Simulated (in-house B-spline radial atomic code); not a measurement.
Neutral calcium: [Ar] 4s1 5s1 (an excited or competing configuration)

Level of theory: non-relativistic M06-2X, spin-polarised, spherical fractional occupations, exact exchange averaged over the configuration, point nucleus; calculated with a B-spline radial code for spherical atoms.

Z_r = [3n² - l(l+1)]/(2<r>); Z_e = n√(-2ε); the last column is Slater's effective charge. Values are occupation-weighted means over spin.

| shell | electrons | ε (eV) | <r> (bohr) | Z_r | Z_e | Slater |
| --- | --- | --- | --- | --- | --- | --- |
| 1s | 2 | -3996.5 | 0.07744 | 19.37 | 17.14 | 19.70 |
| 2s | 2 | -435.16 | 0.3656 | 16.41 | 11.31 | 15.85 |
| 2p | 6 | -356.52 | 0.3268 | 15.30 | 10.24 | 15.85 |
| 3s | 2 | -56.93 | 1.162 | 11.62 | 6.14 | 8.75 |
| 3p | 6 | -35.952 | 1.27 | 9.85 | 4.88 | 8.75 |
| 4s | 1 | -7.4988 | 3.644 | 6.59 | 2.97 | 3.20 |
| 5s | 1 | -2.0261 | 9.065 | 4.14 | 1.93 | 1.15 |

The least bound orbital is 5s up at -2.026 eV, and it is also the most diffuse (<r> = 9.065 bohr).

Timing: the run behind this took 0.27 s on one thread (processor not recorded).
